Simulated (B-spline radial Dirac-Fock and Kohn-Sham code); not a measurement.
Core and valence levels of Er³⁺

System: Er³⁺, configuration 1s2 2s2 2p6 3s2 3p6 3d10 4s2 4p6 4d10 4f11 5s2 5p6, inside a Watson sphere of charge -3 and radius 2.7 Å (a model of the Madelung potential; inside it an electron's potential energy is raised by 16.0 eV); nuclear rms radius 5.2516 fm (A = 166).

Input of the calculation (task.json; shells as n, l, electrons):

```json
{"items": [{
  "Z": 68,
  "q": 3,
  "cfg": [[1, 0, 2], [2, 0, 2], [2, 1, 6], [3, 0, 2], [3, 1, 6], [3, 2, 10], [4, 0, 2], [4, 1, 6], [4, 2, 10], [4, 3, 11], [5, 0, 2], [5, 1, 6]],
  "A": 166,
  "rrms": 5.2516,
  "watson": [-3, 2.7],
  "do": ["binding"]
}]}
```

Launch: `python xray_run.py task.json out`

Model: ΔSCF Dirac-Fock with Breit, self-energy and vacuum polarisation, finite nucleus, configuration average. Program: a radial finite-basis atomic code. Correlation energy is missing from these numbers. Energies are counted from the vacuum level.

All terms are in eV, carry their sign (relaxation lowers the binding energy) and add up to the binding energy; ⟨r⟩ is the mean radius of the orbital in the initial state.

```
subshell  −ε (Koopmans)  relaxation    Gaunt  retardation     QED  binding energy  ⟨r⟩ (bohr)
      1s        57848.1      -81.79  -190.22        16.87  -90.17         57502.8       0.020
      2s         9857.9      -47.90   -20.00         1.37  -12.63          9778.7       0.086
   2p1/2         9367.7      -52.07   -34.70         3.79    0.30          9285.0       0.072
   2p3/2         8448.6      -49.62   -24.26         4.95   -1.05          8378.6       0.079
      3s         2277.6      -26.35    -3.44         0.19   -2.86          2245.1       0.224
   3p1/2         2062.9      -27.19    -6.20         0.61    0.01          2030.1       0.214
   3p3/2         1866.3      -25.97    -4.10         0.89   -0.25          1836.9       0.228
   3d3/2         1504.1      -28.29    -2.52         0.21    0.23          1473.8       0.201
   3d5/2         1461.7      -27.83    -1.64         0.22    0.11          1432.5       0.205
      4s          490.4      -10.41    -0.69         0.04   -0.67           478.6       0.508
   4p1/2          403.0      -10.12    -1.24         0.13    0.01           391.8       0.518
   4p3/2          358.3       -9.24    -0.75         0.19   -0.05           348.5       0.547
   4d3/2          213.7       -8.62    -0.31         0.02    0.05           204.8       0.577
   4d5/2          205.4       -8.31    -0.14         0.03    0.03           197.0       0.588
      4f          31.21       -6.08     0.14        -0.03    0.03           25.27       0.751
      5s          77.53       -1.25    -0.09         0.00   -0.11           76.09       1.251
   5p1/2          50.38       -1.05    -0.14         0.01    0.01           49.20       1.383
   5p3/2          44.19       -0.86    -0.08         0.02    0.00           43.27       1.474
```

For the deepest level, K (1s), the Breit terms make up -0.301 % of the binding energy, QED -0.157 % and orbital relaxation -0.142 %.

Spin-orbit splittings: 2p 906.4 eV, 3p 193.2 eV, 3d 41.22 eV, 4p 43.34 eV, 4d 7.85 eV, 5p 5.93 eV.
